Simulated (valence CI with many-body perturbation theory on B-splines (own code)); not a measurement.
Sensitivity of CI+MBPT for At LXIII

Computed by valence CI with perturbative core correlation (CI+MBPT): five valence electrons over a frozen Dirac-Fock core [Ar], a basis of 6 s, 6 p, 5 d, 5 f, 1 g functions for each j, with the one-electron correlation potential Σ1 (screened to all orders), the two-electron term Σ2, the three-electron term Σ3, Breit, model QED; selected single and double excitations, second order for the rest, scaled by the run's own slope (own B-spline code, finite nucleus).

No measured spectrum was set against this ion. As an estimate, large intervals hold to a few tenths of a per cent, small ones and those within an open d or f shell to about a per cent. Among the levels kept, up to 420 cm⁻¹ of a level comes from second order outside the variational space, and about a tenth of that is noise between levels of different J, which matters for small intervals. The list stops below the first excitations out of the core. Only levels of the ground parity were solved; by the run's estimate the other parity begins above the list, which can be wrong where configurations are misplaced.

The reference run has the lowest level (3d3/2^4 3d5/2) J=5/2 and an ionisation energy of 6759.18 eV. Its largest variational space holds 9998 state functions.

Levels are named by their leading jj configuration (3d3/2^4 stands for four electrons in 3d with j = 3/2), which in mixed levels can hold well under half, so a name can repeat and another be missing. Letters in brackets count levels of one name in rising energy.

Changed runs:
A. correlating orbitals by l 3 3 3 3 1 → 4 4 3 0 0
B. correlating orbitals by l 3 3 3 3 1 → 4 4 3 0 0; factor on the speed of light 1 → 10; QED terms on → off
C. lowest core n in screening and Σ2 1 → 4
D. start configuration 3d5 → 3s5 (bad on purpose)

Excitation energies of the reference run in cm⁻¹, and shifts in cm⁻¹:

```csv
Level,Reference,A
(3d3/2^3 3d5/2^2) J=5/2 [a],986249,-1280
(3d3/2^3 3d5/2^2) J=7/2 [a],1091670,-364
(3d3/2^3 3d5/2^2) J=11/2,1098210,-726
(3d3/2^3 3d5/2^2) J=3/2 [a],1114830,-7.0
(3d3/2^3 3d5/2^2) J=9/2,1158950,+124
(3d3/2^3 3d5/2^2) J=5/2 [b],1200940,+763
(3d3/2^3 3d5/2^2) J=7/2 [b],1240400,+836
(3d3/2^3 3d5/2^2) J=1/2,1250100,+1139
(3d3/2^3 3d5/2^2) J=3/2 [b],1426190,+2782
(3d3/2^2 3d5/2^3) J=5/2 [a],2066420,-1479
(3d3/2^2 3d5/2^3) J=11/2,2149630,-1370
(3d3/2^2 3d5/2^3) J=7/2 [a],2152140,-843
Ionisation energy (eV),6759.18,-0.45
```

Run B ends with another lowest level, (3d3/2^2 3d5/2^3) J=5/2, and an ionisation energy of 6805.09 eV.

Run C: It gave no result: the setting left no core shell for the response of the core. The program said: "need at least one array to concatenate".

Run D: It gave no result: a shell was given more electrons than it holds. The program said: "a valence shell holds more than 4l+2 electrons".

Timing: 4 of the runs behind this (1 unconverged or failed) lasted 12 to 19 s of wall time each, on one thread of Arm Neoverse V2. The hosts were shared with other jobs, which can slow a run.
